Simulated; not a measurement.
Rg XIII, 99 electrons, occupied as [Rn] 5f13 (not the ground configuration).

Method: scalar-relativistic Kohn-Sham, LDA (Slater exchange, Perdew-Wang correlation), spin-polarised, spherical densities, finite nucleus; open shells are filled with parallel spins first (spin-orbit coupling, left out, can overturn this in heavy ions); Fermi nuclear charge, rms radius 6.05 fm (estimated from 0.836 A^(1/3) + 0.57 fm); computed with a radial shooting solver on a logarithmic mesh with Libxc functionals.

Energy parts (eV):
part                       energy
total                 -1244119.92
kinetic                1632963.11
electron-nucleus      -3284179.68
Hartree                 424556.16
exchange-correlation    -17459.51

Orbitals (lengths in bohr, moments of r in powers of bohr):
| orbital | occ. | eigenvalue (eV) | <r^2> | <1/r> |
|---|---|---|---|---|
| 1s up | 1 | -187551.2 | 0.0001454 | 182.5 |
| 1s down | 1 | -187551.2 | 0.0001454 | 182.5 |
| 2s up | 1 | -38166.48 | 0.002116 | 43.11 |
| 2s down | 1 | -38166.46 | 0.002116 | 43.11 |
| 2p up | 3 | -28933.58 | 0.002182 | 30.98 |
| 2p down | 3 | -28933.56 | 0.002182 | 30.98 |
| 3s up | 1 | -10346.24 | 0.01376 | 15.40 |
| 3s down | 1 | -10345.98 | 0.01376 | 15.40 |
| 3p up | 3 | -7879.685 | 0.01640 | 12.12 |
| 3p down | 3 | -7879.395 | 0.01640 | 12.12 |
| 3d up | 5 | -6349.289 | 0.01399 | 10.92 |
| 3d down | 5 | -6349.046 | 0.01399 | 10.92 |
| 4s up | 1 | -3077.664 | 0.06149 | 6.740 |
| 4s down | 1 | -3077.465 | 0.06149 | 6.739 |
| 4p up | 3 | -2278.870 | 0.07750 | 5.501 |
| 4p down | 3 | -2278.686 | 0.07749 | 5.501 |
| 4d up | 5 | -1696.703 | 0.08356 | 4.924 |
| 4d down | 5 | -1696.500 | 0.08355 | 4.924 |
| 4f up | 7 | -1151.751 | 0.07568 | 4.568 |
| 4f down | 7 | -1151.475 | 0.07567 | 4.568 |
| 5s up | 1 | -935.0129 | 0.2371 | 3.198 |
| 5s down | 1 | -934.3198 | 0.2370 | 3.199 |
| 5p up | 3 | -668.2410 | 0.3167 | 2.625 |
| 5p down | 3 | -667.4226 | 0.3166 | 2.625 |
| 5d up | 5 | -456.1092 | 0.4049 | 2.245 |
| 5d down | 5 | -455.2591 | 0.4049 | 2.245 |
| 5f up | 7 | -260.4907 | 0.5718 | 1.833 |
| 5f down | 6 | -259.6834 | 0.5727 | 1.832 |
| 6s up | 1 | -318.0157 | 0.9363 | 1.492 |
| 6s down | 1 | -317.4310 | 0.9377 | 1.490 |
| 6p up | 3 | -240.2688 | 1.333 | 1.207 |
| 6p down | 3 | -239.8683 | 1.335 | 1.206 |

The highest occupied level is 6p down at -239.87 eV. The spin density at the nucleus is -11.81 e/bohr^3 (1s -0.02, 2s -4.15, 3s -17.11, 4s 11.87, 5s -39.06, 6s 36.67). The density falls to 0.001 e/bohr^3 at r = 2.30 bohr. Summed over all electrons, <r^2> = 26.51 bohr^2, which gives a Langevin (diamagnetic) susceptibility term of -21 x 10^-6 cm^3/mol. The electron density at the nucleus is 3.678e+07 e/bohr^3 (large components only).

Run time: the calculation behind this needed 0.48 s on one thread (processor not recorded).
